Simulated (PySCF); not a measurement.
Calculation: B3LYP-D3(BJ)/def2-TZVP // B3LYP-D3(BJ)/def2-SVP (PySCF). Isolated molecules, 0 K electronic values unless said otherwise. One relaxed conformer stands for a flexible species; it need not be the lowest. B3LYP has the VWN-RPA correlation part, as in Gaussian. Excitations are Tamm–Dancoff values on a coarser integration grid. The basis has no diffuse functions, so Rydberg states are missing or too high.

Reference species (SMILES): `[SiH2](OC)C[SiH2]C[SiH2]CC#N` (neutral, multiplicity 1).

```yaml
S1 oscillator strength: 0.000
T1 excitation (TDA): 6.17 eV
S1–T1 gap (TDA): 0.63 eV
```

Changed species: `C(#N)C[SiH2]C[SiH2]OC` (n = 2; the reference has n = 3).

Give the shifts of the S1 oscillator strength, T1 excitation (TDA) and S1–T1 gap (TDA).

the S1 oscillator strength stays essentially unchanged; the T1 excitation (TDA) hardly moves; the S1–T1 gap (TDA) falls by 0.06 eV, to 0.57 eV.
